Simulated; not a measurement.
Reactions of `[AlH2][N]([SiH3])[SiH3]`.

Calculated with an electronic-structure code (gas phase, PBE0-D4/def2-TZVP geometries, no zero-point term in ΔE). CCSD(T)/CBS adds triple-zeta CCSD(T) − MP2 to the extrapolated MP2 energy (def2 sets, frozen cores). This one scheme is used for every species. For Br outer-core shells are correlated without core-valence functions, which leaves a few kJ/mol of doubt a bond. Scalar relativity is left out up to krypton. One conformer a species, not always the lowest.

(1) Order these by ΔE at CCSD(T)/CBS, lowest first. (An estimate is asked.)
A. `[AlH2][N]([SiH3])[SiH3]` → `[AlH2][NH][SiH3]` + `[SiH2]`
B. `[AlH2][N]([SiH3])[SiH3]` + `NCF` → `FC[NH][AlH2]` + `[SiH3]N[SiH3]`
C. `[AlH2][N]([SiH3])[SiH3]` + `O[SiH](O)Br` → `O[SiH](Br)[O][AlH2]` + `[SiH3]N[SiH3]`
D. `[AlH2][N]([SiH3])[SiH3]` + `[CH3][AlH][S][SiH3]` → `[SiH3][CH2][AlH][S][SiH3]` + `[AlH2][NH][SiH3]`

Largest T1 diagnostic: 0.014, for `[SiH2]`.

## Answers

(1) C (-13.9 kcal/mol), B (+3.7 kcal/mol), D (+10.3 kcal/mol), A (+69.2 kcal/mol).

Wall-clock times of runs on species here (3 to 14 atoms): PBE0-D4/def2-TZVP relaxation (10 runs), 1.3 to 88 s each; PBE0-D4/def2-TZVP vibrational analysis (8 runs), 0.9 s to 5.4 min each. They ran on 2 to 4 threads of various Arm Neoverse and Intel Xeon processors (where recorded). Some hosts were shared, and the program was a development build.
